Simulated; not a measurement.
Consider the formal exchange of groups at the Se–B bond: `COB(C)[SeH]` + `[F][InH2]` → `[F][InH][SeH]` + `CBOC`.

Computed with an electronic-structure code on PBE0-D4/def2-TZVP structures; ΔE is electronic, products minus reactants. CCSD(T)/CBS is the MP2 limit (def2-TZVPP, def2-QZVPP) plus CCSD(T) − MP2 in def2-TZVPP, frozen cores. Functionals use def2-TZVPP. def2 core potentials past Kr. For In, Se outer-core shells are correlated without core-valence functions, which leaves a few kJ/mol of doubt a bond. Scalar relativity is left out up to krypton. Each species was taken in one conformer, which may not be the lowest.

Question: Is it downhill or uphill in electronic energy at CCSD(T)/CBS, and by how much? (Best estimate.)

Answer: The calculation gave: Downhill: ΔE = -0.49 eV.

Question: What do these levels give: PBE0-D4, ωB97X-V, PBE, r2SCAN, CCSD/def2-TZVPP, SCS-MP2/def2-QZVPP? (Best estimate.)

Answer: The calculation gave: PBE0-D4 -0.45, ωB97X-V -0.46, PBE -0.49, r2SCAN -0.46, CCSD/def2-TZVPP -0.46, SCS-MP2/def2-QZVPP -0.49 eV.

Largest T1 diagnostic among the species: 0.016.

The D4 term adds +0.09 eV with B3LYP and +0.05 eV with PBE0; it sums over pairs of atoms, weighted by their polarisabilities, and B3LYP, whose exchange is more repulsive, gets the larger term. In def2-TZVPP, CCSD(T) changes the Hartree–Fock value by +0.22 eV (the triples alone add +0.03 eV) and MP2 changes it by +0.22 eV.

B3LYP here is the variant with VWN-RPA as its local correlation; programs differ in this.

Wall times of runs on species here (4 to 12 atoms): PBE0-D4/def2-TZVPP single point (4 runs), 0.9 to 3.7 s each on 2 to 4 threads; PBE0-D4/def2-TZVP relaxation (4 runs), 6 to 52 s each on 2 to 4 threads; MP2/def2-QZVPP single point (2 runs), 28 to 39 s each on 2 to 4 threads; PBE0-D4/def2-TZVP vibrational analysis (3 runs), 18 s to 2.5 min each on 2 threads. They ran on AMD EPYC 7R13 or Arm Neoverse V2 (where recorded). Some hosts were shared with other jobs. The program was a development build.
